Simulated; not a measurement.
Reaction (SMILES): [Cl][Rb] → [Cl][Rb] as doublet, charge -1 (an electron is taken up)

Wanted: adiabatic electron affinity (0 K, with zero-point energies), in eV. Positive where the reaction releases energy. Conventions: UHF or UKS for open shells; spin-orbit terms left out; STO-3G and 3-21G all-electron and non-relativistic; def2 sets with scalar-relativistic core potentials past Kr. Ab initio and DFT rows: single points at B3LYP-D3(BJ) geometries, with unscaled harmonic terms from B3LYP/6-31G* (LANL2DZ past Ar) at its own minima. The spin state of an ion or metal species was assumed, not searched.

| species | coefficient | E at HF/STO-3G, Eh | E at PBE0/def2-TZVPD, Eh | zero-point energy, kcal/mol |
|---|---|---|---|---|
| [Cl][Rb] | +1 | -3362.33892 | -484.23282 | 0.30 |
| [Cl][Rb] as doublet, charge -1 | -1 | -3362.09920 | -484.25615 | 0.22 |

 1 Eh = 27.2114 eV and 1 eV = 23.0605 kcal/mol.

Task: Compute it at each level from the table.

Result: 
- HF/STO-3G: the sum of coefficient times E is -0.23972 Eh, or -6.523 eV; the thermal terms add 0.003. Result: -6.52 eV.
- PBE0/def2-TZVPD: the sum of coefficient times E is 0.02333 Eh, or 0.635 eV; the thermal terms add 0.003. Result: 0.64 eV.
